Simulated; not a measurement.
A made-up structure of C$_{2}$H$_{3}$BO, closed shell:

```
7
angstrom
B -0.8296 1.1254 -0.8412
C 0.0876 0.4935 0.2399
C 0.4845 -1.0867 0.3854
O 1.2911 -1.5817 1.3511
H -1.6059 1.6675 -1.7544
H 0.5795 1.2269 1.0843
H -0.0072 -1.8449 -0.4649
```

It is relaxed with PBE-D4/def2-SVP and then PBE0-D4/def2-TZVP. Atoms count as bonded within 1.22 times the sum of their covalent radii (H–H: 0.88 Å). The end point is not checked to be a true minimum.

Q: Does its bonding change? (Judge from chemistry; the calculation decides.)

A: By the calculation: No: no bond forms or breaks.

Where it ends: The first stage lowers the energy by 1.83 eV in 5 steps. It ends as C₂H₃BO ([BH][CH][CH][O]):
```json
{"atom": "B1", "x (Å)": "-0.7407", "y (Å)": "1.0048", "z (Å)": "-0.7510"}
{"atom": "C2", "x (Å)": "0.0783", "y (Å)": "0.4409", "z (Å)": "0.2143"}
{"atom": "C3", "x (Å)": "0.4325", "y (Å)": "-0.9702", "z (Å)": "0.3439"}
{"atom": "O4", "x (Å)": "1.1526", "y (Å)": "-1.4122", "z (Å)": "1.2062"}
{"atom": "H5", "x (Å)": "-1.4339", "y (Å)": "1.4884", "z (Å)": "-1.5665"}
{"atom": "H6", "x (Å)": "0.5177", "y (Å)": "1.0953", "z (Å)": "0.9684"}
{"atom": "H7", "x (Å)": "-0.0065", "y (Å)": "-1.6470", "z (Å)": "-0.4153"}
```

Labels in which every atom is bracketed show which atoms are joined, not bond orders.

For scale, one of the runs: PBE0-D4/def2-TZVP relaxation, 142 basis functions, launched by `dft run in.yaml --threads 2 --pin off --events-out ev --progress --plain --max-ram 4352MiB`. Hardware: 2 CPU threads of an Arm Neoverse V1, shared host. Wall time about 17 s.
